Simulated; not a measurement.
C3H7AlO can be A, `CO[CH]1[CH2][AlH]1`, or B, `C=CC[O][AlH2]`.

Program: an electronic-structure code. Geometries: PBE0-D4/def2-TZVP. ΔE: electronic, gas phase. CCSD(T)/CBS is the MP2 limit (def2-TZVPP, def2-QZVPP) plus CCSD(T) − MP2 in def2-TZVPP, frozen cores. Functionals use def2-TZVPP. B3LYP here is the variant with VWN-RPA as its local correlation; programs differ in this. Each species was taken in one conformer, which may not be the lowest.

A:

Z-matrix (Å, degrees):
```
C
O 1 1.399
H 1 1.100 2 111.0
H 1 1.091 2 107.6 3 119.9
H 1 1.099 2 111.7 3 -120.6
C 2 1.396 1 112.6 3 59.0
Al 6 1.940 2 130.7 1 -91.1
C 6 1.547 2 114.9 1 -169.2
H 6 1.100 2 111.6 1 63.2
H 7 1.577 6 162.1 2 69.9
H 8 1.087 6 118.0 2 -103.0
H 8 1.097 6 110.0 2 24.4
```

B:

```xyz
12

C    -1.4480    1.5671   -0.0186
C    -0.2866    1.1721    0.4812
C     0.7488    0.4246   -0.2925
O     1.1117   -0.7580    0.3722
Al    0.6971   -2.3760    0.1116
H    -2.1675    2.1185    0.5756
H    -1.7195    1.3562   -1.0489
H    -0.0342    1.3811    1.5185
H     0.3734    0.2249   -1.3060
H     1.6483    1.0460   -0.3956
H    -0.1514   -2.7463   -1.1746
H     1.2280   -3.4100    1.1771
```

**Question.** Which isomer does CCSD(T)/CBS put lower? Give the gap. (An estimate is asked.)

**Answer.** The calculation gave: B, by 266.4 kJ/mol.

**Question.** Give E(B) − E(A) in kJ/mol with CCSD/def2-TZVPP, B3LYP-D4, B2PLYP, PBE0-D4, CCSD(T)/def2-TZVPP, r2SCAN-D4, ωB97M-V. (Best estimate.)

**Answer.** The calculation gave: CCSD/def2-TZVPP -272.9, B3LYP-D4 -269.0, B2PLYP -270.0, PBE0-D4 -240.5, CCSD(T)/def2-TZVPP -267.6, r2SCAN-D4 -248.9, ωB97M-V -258.5. None reverses the order clearly.

Largest T1 diagnostic: 0.013.

In def2-TZVPP, CCSD(T) changes the Hartree–Fock value by +44.1 kJ/mol (the triples alone add +5.4 kJ/mol) and MP2 changes it by +47.8 kJ/mol. From PBE to PBE0 (25 % exact exchange), in def2-TZVPP and without D4, E(B) − E(A) moves by −8.2 kJ/mol.

Wall times of runs on species here (12 atoms): PBE0-D4/def2-TZVPP single point (2 runs), 1.4 to 2.4 s each; B3LYP-D4/def2-TZVPP single point (2 runs), 2 to 3.8 s each; r2SCAN-D4/def2-TZVPP single point (2 runs), 1.9 to 4 s each; MP2/def2-QZVPP single point (2 runs), 9.5 to 19 s each; PBE0-D4/def2-TZVP relaxation (2 runs), 12 to 56 s each; CCSD(T)/def2-TZVPP single point (2 runs), 49 s to 2.1 min each. They ran on 4 threads of AMD EPYC 9R45 or Arm Neoverse V2. The hosts were shared with other jobs. The program was a development build.
